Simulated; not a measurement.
Pulling on the Al1–H2 bond in AlH3O2 (SMILES [OH][AlH][OH]) (multiplicity 1 held, fragments rigid). Energies count from the point at 1.565 Å.
Geometry at that point (charge 0, multiplicity 1):
```xyz
6

Al    -0.351    -0.225    -0.187
H     -1.547    -1.014    -0.816
O     -0.129     1.392    -0.634
H      0.576     1.948    -0.298
O      0.734    -0.915     0.923
H      0.690    -1.819     1.236
```

R- and RO- levels are restricted; in cc, def2 and unpolarised 6-31G sets they are followed outwards from rest. Active spaces are followed from a long bond inwards. Curves can end on different states.

Cores are frozen in the correlated methods.

Programs: an electronic-structure code. Each number belongs to the level named beside it.

R-PBE/cc-pV(T+d)Z gives 110.30 kcal/mol for the energy at R = 5.007 Å.

Q: Predict the shift from PBE, with its sign, for: R-r2SCAN/cc-pV(T+d)Z, R-wB97X-V/cc-pV(T+d)Z, R-MP2/cc-pV(T+d)Z, R-CCSD(T)/cc-pV(T+d)Z, SC-NEVPT2 on CASSCF(2,2)/cc-pV(T+d)Z, FIC-MRCISD+Q on CASSCF(2,2)/cc-pV(T+d)Z.

A: R-r2SCAN/cc-pV(T+d)Z 9.52; R-wB97X-V/cc-pV(T+d)Z 38.69; R-MP2/cc-pV(T+d)Z 10.24; R-CCSD(T)/cc-pV(T+d)Z -29.93; SC-NEVPT2 on CASSCF(2,2)/cc-pV(T+d)Z -26.33; FIC-MRCISD+Q on CASSCF(2,2)/cc-pV(T+d)Z -21.31 kcal/mol. 3 of 6 lie above PBE; the widest gap is to R-wB97X-V/cc-pV(T+d)Z. Restricted CCSD(T) breaks down on a bond stretched this far: its value, here below both multireference levels, reflects a failure of the method and is not the bond's true energy.

Doubts at one or more of the structures used: a restricted determinant that unrestricted orbitals would lower (R-PBE/cc-pV(T+d)Z, R-r2SCAN/cc-pV(T+d)Z, R-wB97X-V/cc-pV(T+d)Z, R-MP2/cc-pV(T+d)Z, R-CCSD(T)/cc-pV(T+d)Z); other coupled-cluster roots lie near (R-CCSD(T)/cc-pV(T+d)Z); T1 above 0.05 (R-CCSD(T)/cc-pV(T+d)Z).
